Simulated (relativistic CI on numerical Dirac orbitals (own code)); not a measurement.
# Line list: Electric-dipole lines, Fm LXIII

Calculated at this level of theory: Dirac-Coulomb-Breit CI, separate exchange-only KLI orbitals for each configuration, a model potential for QED, unscaled Slater integrals (own radial code, finite nucleus).

CI space (outside the closed core [Ar] 3d10): 4s²4p⁶4d², 4s²4p⁶4d4f, 4s²4p⁵4d³, 4s²4p⁵4d²4f, 4s4p⁶4d³, 4s4p⁶4d²4f, 4s²4p⁶4f5s, 4s²4p⁶4d5s, 4s²4p⁶4d5p, 4s²4p⁶4f², 4s²4p⁵4f³, 4s4p⁶4f³, 4s²4p⁶4f5p, 4s²4p⁵4f²5p, 4s4p⁶4f²5p. Double excitations out of closed p, d and f shells are left out; levels of such configurations are missing from the list, as are those of other unlisted configurations, and high levels can miss mixing partners.

```tsv
λ vac (nm)	Lower	Upper	A (s⁻¹)	gf	Branching (%)
1.6534	4s²4p⁶4d² ³F2 [1]	4s²4p⁵4d³ ³F°2 [168]	1.27e+13	2.60e+00	99.9
2.8458	4s²4p⁶4d² ³F2 [1]	4s²4p⁶4d4f ³G°3 [43]	6.67e+12	5.67e+00	100.0
2.8949	4s²4p⁶4d² ³F3 [3]	4s²4p⁶4d4f ³F°3 [82]	2.92e+12	2.57e+00	52.4
2.9004	4s²4p⁶4d² ³F3 [3]	4s²4p⁶4d4f ³G°4 [81]	2.99e+12	3.39e+00	54.5
2.9053	4s²4p⁶4d² ³P0 [2]	4s²4p⁶4d4f ³D°1 [47]	4.70e+12	1.78e+00	85.7
2.9127	4s²4p⁶4d² ³P2 [4]	4s²4p⁶4d4f ³D°2 [84]	3.39e+12	2.16e+00	66.9
2.9148	4s²4p⁶4d² ³P1 [5]	4s²4p⁶4d4f ³P°1 [85]	3.86e+12	1.47e+00	76.2
2.9298	4s²4p⁶4d² ³P1 [5]	4s²4p⁶4d4f ³D°2 [84]	1.37e+12	8.81e-01	27.0
2.9370	4s²4p⁶4d² ³P2 [4]	4s²4p⁶4d4f ³F°3 [82]	2.57e+12	2.33e+00	46.1
2.9609	4s²4p⁶4d² ¹G4 [6]	4s²4p⁶4d4f ³G°4 [81]	2.49e+12	2.94e+00	45.4
2.9623	4s²4p⁶4d² ¹G4 [6]	4s²4p⁶4d4f ³G°5 [80]	3.61e+12	5.22e+00	99.0
2.9834	4s²4p⁶4d² ³F2 [1]	4s²4p⁶4d4f ³F°2 [37]	3.77e+12	2.52e+00	99.9
2.9997	4s²4p⁵4d³ ⁵D°1 [11]	4s²4p⁵4d²4f ³D2 [121]	2.40e+12	1.62e+00	88.5
3.0044	4s²4p⁵4d³ ³F°3 [13]	4s²4p⁵4d²4f ³F3 [123]	2.05e+12	1.94e+00	78.1
3.0106	4s²4p⁵4d³ ³F°3 [13]	4s²4p⁵4d²4f ³G4 [122]	2.03e+12	2.48e+00	90.1
3.0108	4s²4p⁵4d³ ³D°2 [10]	4s²4p⁵4d²4f ³F3 [117]	2.22e+12	2.11e+00	90.2
3.0197	4s²4p⁵4d³ ³G°5 [19]	4s²4p⁵4d²4f ³I6 [196]	2.02e+12	3.59e+00	83.6
3.0201	4s²4p⁵4d³ ⁵G°4 [16]	4s²4p⁵4d²4f ³H5 [179]	8.25e+11	1.24e+00	45.1
3.0235	4s²4p⁵4d³ ³D°2 [10]	4s²4p⁵4d²4f ³D2 [114]	1.27e+12	8.72e-01	71.1
3.0327	4s²4p⁵4d³ ³F°4 [21]	4s²4p⁵4d²4f ³G5 [194]	9.70e+11	1.47e+00	45.3
3.0682	4s²4p⁶4d² ¹D2 [8]	4s²4p⁵4d³ ¹P°1 [101]	2.15e+12	9.10e-01	46.0
3.1251	4s²4p⁶4d² ³F4 [7]	4s²4p⁵4d³ ³D°3 [100]	2.99e+12	3.07e+00	72.3
3.1349	4s²4p⁶4d² ³F3 [3]	4s²4p⁵4d³ ³D°2 [75]	2.19e+12	1.61e+00	62.7
3.1395	4s²4p⁶4d² ¹G4 [6]	4s²4p⁵4d³ ¹F°3 [77]	3.26e+12	3.37e+00	89.8
3.1662	4s²4p⁶4d² ¹D2 [8]	4s²4p⁵4d³ ³D°3 [100]	1.14e+12	1.20e+00	27.6
3.1667	4s²4p⁶4d² ¹D2 [8]	4s²4p⁵4d³ ³D°1 [99]	1.98e+12	8.93e-01	76.8
3.1668	4s²4p⁶4d² ³P2 [4]	4s²4p⁵4d³ ³S°1 [76]	2.42e+12	1.09e+00	67.3
3.1684	4s²4p⁶4d² ³F4 [7]	4s²4p⁵4d³ ³F°4 [98]	3.87e+12	5.24e+00	99.7
3.1732	4s²4p⁶4d² ³F3 [3]	4s²4p⁵4d³ ³F°4 [74]	5.80e+11	7.87e-01	24.2
3.1843	4s²4p⁶4d² ³P2 [4]	4s²4p⁵4d³ ³D°2 [75]	1.06e+12	8.05e-01	30.3
3.1860	4s²4p⁶4d² ¹S0 [9]	4s²4p⁵4d³ ¹P°1 [101]	2.51e+12	1.15e+00	53.8
3.1938	4s²4p⁶4d² ³F3 [3]	4s²4p⁵4d³ ³D°2 [73]	7.64e+11	5.84e-01	33.6
3.1942	4s²4p⁶4d² ³F2 [1]	4s²4p⁵4d³ ³D°1 [35]	2.74e+12	1.26e+00	94.2
3.2137	4s²4p⁶4d² ³F3 [3]	4s²4p⁵4d³ ¹F°3 [71]	5.04e+11	5.46e-01	50.3
3.2458	4s²4p⁶4d² ¹G4 [6]	4s²4p⁵4d³ ³F°4 [74]	1.81e+12	2.57e+00	75.7
3.2459	4s²4p⁶4d² ³F3 [3]	4s²4p⁵4d³ ³F°3 [68]	1.13e+12	1.25e+00	80.2
3.2485	4s²4p⁶4d² ¹D2 [8]	4s²4p⁵4d³ ³D°3 [97]	1.43e+12	1.58e+00	73.4
3.2502	4s²4p⁶4d² ¹D2 [8]	4s²4p⁵4d³ ³P°2 [96]	2.78e+12	2.20e+00	99.9
3.2663	4s²4p⁶4d² ³P1 [5]	4s²4p⁵4d³ ³D°2 [73]	1.41e+12	1.12e+00	61.9
3.2992	4s²4p⁶4d² ³F2 [1]	4s²4p⁵4d³ ³F°2 [32]	5.46e+11	4.46e-01	96.4
3.3439	4s²4p⁶4d² ³P2 [4]	4s²4p⁶4d4f ³F°3 [64]	5.56e+11	6.53e-01	87.7
3.3449	4s²4p⁶4d² ¹G4 [6]	4s²4p⁵4d³ ¹H°5 [66]	4.86e+11	8.96e-01	99.4
3.3496	4s²4p⁶4d² ³F4 [7]	4s²4p⁶4d4f ³G°5 [95]	2.19e+12	4.05e+00	99.7
3.3632	4s²4p⁶4d² ³F2 [1]	4s²4p⁵4d³ ³G°3 [29]	5.19e+11	6.16e-01	95.2
3.3760	4s²4p⁶4d² ³F3 [3]	4s²4p⁵4d³ ³G°4 [61]	6.50e+11	9.99e-01	97.9
```

Terms are leading LS components. Brackets give the number of a level in order of energy, since labels repeat. The list gives strong lines, with weight on those to low levels, without lines whose two gauges differ by over a factor of 2.5, among the lowest 200 of 1718 levels, so that lines to higher ones, which can be the strongest, are missing. Levels whose partners in the same complex of configurations lie outside the list can be far off, and so can their lines. Rates are taken at the computed energies, electric ones in the length gauge.

At this charge energies of transitions that change n are usually good to better than 1 %, and those within a shell (Δn = 0) to a few per cent.

LS names give the leading component of a level, which can be under half, so a name can repeat, a term be missing and a line seem to break the LS rules.

Time and hardware: the calculation behind this needed 2 s on one thread of AMD EPYC 7R43 (Zen 3). The host was shared, so the time is rough.
